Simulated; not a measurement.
Results of a calculation; reference values are marked as such.
Ce4+, configuration [Xe].

Code: a radial shooting solver on a logarithmic mesh with Libxc functionals. Model: Dirac Kohn-Sham, revPBE, spin-unpolarised, spherical densities, finite nucleus; Fermi nuclear charge, rms radius 4.8771 fm.

Energy parts (eV):
total: -241156.07
kinetic: 258719.38
electron-nucleus: -585015.56
Hartree: 90824.58
exchange-correlation: -5684.46

Orbitals (lengths in bohr, moments of r in powers of bohr; r(max) is where P^2 peaks):
orbital  occ.  eigenvalue (eV)   r(max)  small-component weight
1s1/2       2        -40276.29  0.01574                4.61e-02
2s1/2       2        -6483.944  0.08922                1.00e-02
2p1/2       2        -6123.869  0.06799                1.00e-02
2p3/2       4        -5677.384  0.07324                9.44e-03
3s1/2       2        -1432.469   0.2549                3.07e-03
3p1/2       2        -1280.050   0.2416                3.01e-03
3p3/2       4        -1192.311   0.2530                2.84e-03
3d3/2       4        -925.9498   0.2034                2.72e-03
3d5/2       6        -907.1186   0.2066                2.67e-03
4s1/2       2        -325.2035   0.5927                9.52e-04
4p1/2       2        -268.4463   0.6018                8.87e-04
4p3/2       4        -249.4143   0.6258                8.34e-04
4d3/2       4        -156.0883   0.6453                6.93e-04
4d5/2       6        -152.7175   0.6531                6.79e-04
5s1/2       2         -78.7623    1.346                2.31e-04
5p1/2       2         -62.2509    1.454                1.94e-04
5p3/2       4         -59.0267    1.512                1.81e-04

The highest occupied level is 5p3/2 at -59.027 eV. The density falls to 0.001 e/bohr^3 at r = 3.31 bohr. Summed over all electrons, <r^2> = 34.72 bohr^2, which gives a Langevin (diamagnetic) susceptibility term of -27.5 x 10^-6 cm^3/mol. The electron density at the nucleus is 3.832e+05 e/bohr^3. For comparison, the ionisation energy in NIST's Atomic Spectra Database is 65.6 eV (semi-empirical). In exact Kohn-Sham theory the highest level is minus the ionisation energy, but local and semilocal functionals leave it too shallow, through self-interaction and a potential that decays too fast; potentials with the right tail come closer.

Time and hardware: the run behind this took 0.12 s on one thread of Intel Xeon Platinum 8488C. The host was shared, so the time is rough.
